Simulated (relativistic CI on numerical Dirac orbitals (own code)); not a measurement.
**Sensitivity of the levels of Rf85+ to α and to the nuclear radius**

Computed by Dirac-Coulomb-Breit CI, separate exchange-only KLI orbitals for each configuration, derivatives by finite differences, unscaled Slater integrals, QED left out (own radial code, finite nucleus).

CI space (outside the closed core [Ne]): 3s²3p⁶3d, 3s²3p⁵3d², 3s²3p⁴3d³, 3s3p⁶3d², 3p⁶3d³, 3s3p⁵3d³, 3s²3p⁶4s, 3s²3p⁶4p. Levels of other configurations are missing.

With x = (α/α₀)² − 1 an excitation energy changes as ω = ω₀ + qx; K = 2q/ω₀ is the relative enhancement. Terms are leading LS components, so labels can repeat. The field-shift factor is F = δν/δ⟨r²⟩ for the transition from the lowest level.

Lowest level 3s²3p⁶3d ²D3/2.

| Level | ω₀ (cm⁻¹) | q (cm⁻¹) | F (GHz/fm²) |
| --- | --- | --- | --- |
| 3s²3p⁶3d ²D5/2 | 3009938 | 3.144e+06 | 466 |
| 3s²3p⁵3d² ⁴D°3/2 | 3307333 | 378400 | 317 |
| 3s²3p⁵3d² ⁴D°1/2 | 3372499 | 406100 | 323 |
| 3s²3p⁵3d² ⁴F°5/2 | 3394543 | 367900 | 326 |
| 3s²3p⁵3d² ²G°7/2 | 3403287 | 343800 | 330 |
| 3s²3p⁵3d² ²P°3/2 | 3733354 | 414200 | 338 |
| 3s²3p⁵3d² ⁴D°5/2 | 6231303 | 3.504e+06 | 787 |
| 3s²3p⁵3d² ⁴G°9/2 | 6271738 | 3.466e+06 | 816 |
| 3s²3p⁵3d² ⁴F°7/2 | 6326086 | 3.489e+06 | 809 |
| 3s²3p⁵3d² ⁴D°3/2 | 6382534 | 3.514e+06 | 782 |
| 3s²3p⁵3d² ⁴P°5/2 | 6398390 | 3.499e+06 | 795 |
| 3s²3p⁵3d² ²H°11/2 | 6398579 | 3.44e+06 | 823 |
| 3s²3p⁵3d² ²G°7/2 | 6422685 | 3.479e+06 | 794 |
| 3s²3p⁵3d² ²S°1/2 | 6518436 | 3.519e+06 | 778 |
| 3s²3p⁵3d² ²G°7/2 | 6568508 | 3.496e+06 | 795 |
| 3s²3p⁵3d² ⁴D°5/2 | 6594419 | 3.516e+06 | 799 |
| 3s²3p⁵3d² ²G°9/2 | 6621780 | 3.48e+06 | 801 |
| 3s²3p⁵3d² ⁴S°3/2 | 6647101 | 3.536e+06 | 792 |
| 3s²3p⁴3d³ ²D3/2 | 6777435 | 791600 | 728 |
| 3s²3p⁴3d³ ⁴P1/2 | 6843839 | 825700 | 725 |
| 3s²3p⁴3d³ ²F7/2 | 6868770 | 763600 | 741 |
| 3s²3p⁴3d³ ²F5/2 | 6869957 | 781800 | 717 |
| 3s²3p⁵3d² ²D°3/2 | 6879978 | 3.549e+06 | 771 |

At this charge energies of transitions that change n are usually good to better than 1 %, and those within a shell (Δn = 0) to a few per cent.

**Question.** Which transition from the lowest level has the largest |K|?

**Answer.** 3s²3p⁶3d ²D5/2 at 3009938 cm⁻¹, K = 2.09.
